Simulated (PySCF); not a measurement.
C8H11FO.
Atom-mapped SMILES: `[CH2:1]=[CH:2][C@@:3]1([CH3:4])[CH2:5][C@@:6]1([CH3:7])[C:8](=[O:9])[F:10]`

NICS = −σ at a ghost point: NICS(0) at the centroid of the ring atoms, NICS(1) 1 Å to either side along the normal of their mean plane, zz for the tensor component along that normal. Level: GIAO PBE0/pcSseg-1 (PySCF, non-relativistic, gas phase) on the GFN2-xTB geometry, one conformer.

Ring bond lengths (Å), with Mayer bond orders in brackets: C3–C5 1.488 (0.94), C5–C6 1.516 (0.87), C6–C3 1.550 (0.81).

Task: What do the NICS probes read (ppm)?

Result: 
```
    ring                                            type  NICS(0)  NICS(1), two faces  NICS(1)zz, two faces  rms pucker (Å)  centre to ring atoms, mean (Å)
C3–C5–C6  3-membered carbocycle; formal bonds all single    -43.9         -7.5 / -8.5         -19.8 / -20.8            0.00                            0.88
```

Task: What do they say, and how far can they be read as aromaticity?

Result: 
- C3–C5–C6: mean NICS(1)zz -20.3 ppm, shielded. C3, C5, C6 have four or more neighbours; no verdict on aromaticity is drawn. NICS(0) lies 36 ppm below the mean NICS(1).

Task: Give the inner angles of the rings and the Hirshfeld charges of the ring atoms.

Result: 
- C3–C5–C6: C3 59.8° (+0.024 e), C5 62.1° (-0.080 e), C6 58.0° (-0.003 e); sum 180.0° against 180° for a flat convex ring.

Task: What are the shieldings of the ring atoms and their hydrogens in the same run (means over atoms taken as equivalent)?

Result: 
```
  atoms                    environment  σ isotropic (ppm)  principal values of the symmetric part, first atom (ppm)
     C3                 allylic carbon              145.8                                       113.3, 151.0, 173.3
     C5     three-membered-ring carbon              157.4                                       132.1, 157.1, 183.2
     C6  sp3 carbon next to a carbonyl              156.9                                       128.9, 141.4, 200.6
H on C5             methylene hydrogen              29.87                                          24.9, 27.6, 37.1
H on C5             methylene hydrogen              31.01                                          25.4, 28.5, 39.1
```

Cost: about 2.2 min of CPU time on one thread; the machine was shared, so the figure is rough. This is the whole shielding run at PBE0/pcSseg-1, SCF included.

The values belong to the conformer `[CH2:1]=[CH:2][C@@:3]1([CH3:4])[CH2:5][C@@:6]1([CH3:7])[C:8](=[O:9])[F:10]`: C1–C2–C3–C4 -128°, C5–C6–C8–O9 16°.
